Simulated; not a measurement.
Relaxation of Zn(CN)2 (ZnC2N2) with RKS PBE0-D4/def2-SVP.

```sh
$ dft run in.yaml --threads 4 --pin off --events-out ev --progress --plain --max-ram 3916MiB
```

```yaml
crystal:
  periodic: [false, false, false]
  atoms:
    - {symbol: Zn, position_ang: [0.009300, 0.011410, -0.000220]}
    - {symbol: C, position_ang: [0.005910, 0.011780, 1.952670]}
    - {symbol: N, position_ang: [-0.005450, 0.011300, 3.095070]}
    - {symbol: C, position_ang: [-0.000640, -0.008890, -1.952650]}
    - {symbol: N, position_ang: [-0.009120, -0.025600, -3.094870]}
basis:
  gaussian: {orbitals: def2-SVP}
hamiltonian: {xc: pbe0, dispersion: d4}
scf: {omitted_lower_state_checks: [starts]}
output: {orbitals: {seedname: orbitals}}
relax: {f_tol: 0.02, max_steps: 100}
```

It took 5.5 s on 4 threads of Arm Neoverse V1 on a shared host.

Positions (Å) and forces (eV/Å) at steps 1, 2, 4 of 4:

```xyz
5
step=1 energy=-53449.1184 eV
Zn    0.009    0.011    0.000   -0.012   -0.025    0.004
C     0.006    0.012    1.953    0.021    0.010   -3.385
N    -0.005    0.011    3.095   -0.018   -0.001    2.454
C    -0.001   -0.009   -1.953    0.026    0.050    3.392
N    -0.009   -0.026   -3.095   -0.017   -0.033   -2.465
5
step=2 energy=-53449.2130 eV
Zn    0.006    0.007    0.000   -0.003   -0.011    0.002
C     0.005    0.012    1.915   -0.008    0.004   -0.130
N    -0.003    0.013    3.078    0.008    0.000   -0.274
C    -0.001   -0.009   -1.915    0.000    0.001    0.127
N    -0.007   -0.023   -3.078    0.003    0.006    0.275
5
step=4 energy=-53449.2240 eV
Zn    0.002    0.003    0.000    0.003   -0.001    0.000
C     0.004    0.011    1.890   -0.007    0.001    0.002
N    -0.001    0.015    3.051    0.004    0.001   -0.002
C    -0.001   -0.009   -1.890   -0.002   -0.002   -0.002
N    -0.005   -0.020   -3.051    0.001    0.003    0.002
```
